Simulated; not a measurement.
All-electron atom: Sg- in [Rn] 5f14 6d5 7s2.

All-electron calculation, scalar-relativistic Kohn-Sham, PBE, spin-polarised, spherical densities, point nucleus; open shells are filled with parallel spins first (spin-orbit coupling, left out, can overturn this in heavy ions); hard spherical wall at 20 bohr. Program: a radial shooting solver on a logarithmic mesh with Libxc functionals.

Energy parts (eV):
| part | energy |
|---|---|
| total | -1102995.80 |
| kinetic | 1412524.11 |
| electron-nucleus | -2898968.99 |
| Hartree | 400199.52 |
| exchange-correlation | -16750.44 |

Orbitals (lengths in bohr, moments of r in powers of bohr; r(max) is where P^2 peaks; r(90%) holds 90 % of the orbital's charge):
orbital  occ.  eigenvalue (eV)       <r^4>    r(max)      <r>  r(90%)
1s up       1        -166527.8   8.657e-08  0.006025  0.01081  0.0204
1s down     1        -166527.8   8.657e-08  0.006025  0.01081  0.0204
2s up       1        -33004.60  0.00001096   0.03796  0.04540  0.0716
2s down     1        -33004.52  0.00001096   0.03796  0.04540  0.0716
2p up       3        -25590.77  0.00001217   0.03433  0.04466  0.0734
2p down     3        -25590.70  0.00001217   0.03433  0.04466  0.0734
3s up       1        -8691.803   0.0003881    0.1090   0.1180   0.174
3s down     1        -8691.783   0.0003880    0.1090   0.1180   0.174
3p up       3        -6699.447   0.0005382    0.1161   0.1263   0.189
3p down     3        -6699.427   0.0005381    0.1161   0.1263   0.189
3d up       5        -5371.505   0.0004272   0.09578   0.1159   0.179
3d down     5        -5371.457   0.0004272   0.09578   0.1159   0.179
4s up       1        -2392.781    0.007362    0.2417   0.2524   0.361
4s down     1        -2392.723    0.007362    0.2417   0.2524   0.361
4p up       3        -1747.872     0.01138    0.2667   0.2796   0.403
4p down     3        -1747.819     0.01138    0.2667   0.2796   0.403
4d up       5        -1241.788     0.01388    0.2692   0.2887   0.425
4d down     5        -1241.724     0.01388    0.2692   0.2887   0.425
4f up       7        -750.4116     0.01323    0.2283   0.2762   0.421
4f down     7        -750.3528     0.01323    0.2283   0.2762   0.421
5s up       1        -575.0295      0.1126    0.4863   0.5046   0.710
5s down     1        -574.8842      0.1127    0.4863   0.5047   0.710
5p up       3        -364.8152      0.2007    0.5517   0.5794   0.821
5p down     3        -364.6957      0.2007    0.5517   0.5795   0.821
5d up       5        -186.0840      0.3665    0.6104   0.6618   0.957
5d down     5        -185.9711      0.3653    0.6105   0.6615   0.956
5f up       7         -22.7085       1.516    0.7035   0.8667    1.34
5f down     7         -22.3149       1.431    0.7030   0.8595    1.33
6s up       1         -84.4627       2.426    0.9960    1.080    1.53
6s down     1         -83.6916       2.364    0.9937    1.075    1.52
6p up       3         -33.9742       6.941     1.222    1.381    1.99
6p down     3         -32.3445       6.660     1.214    1.367    1.97
6d up       5           1.7233       500.2     1.776    2.751    4.59
6d down     0           2.8548       38900     14.05    13.17    16.8
6f up       0           3.0272       46130     14.68    14.08    17.1
6f down     0           3.3587       46260     14.68    14.08    17.2
7s up       1          -1.8284       223.0     2.562    3.135    4.71
7s down     1           0.1047       419.4     2.642    3.469    5.41
7p up       0           2.0898       28670     12.96    11.67    16.1
7p down     0           2.4563       31770     13.18    12.25    16.3
7d up       0           2.5580       40860     14.19    13.40    16.9
7d down     0           3.8068        7027     1.769    4.548    10.1

The highest occupied level is 6d up at 1.723 eV. The density falls to 0.001 e/bohr^3 at r = 5.21 bohr.

Timing: the calculation behind this took 0.58 s on one thread (processor not recorded).
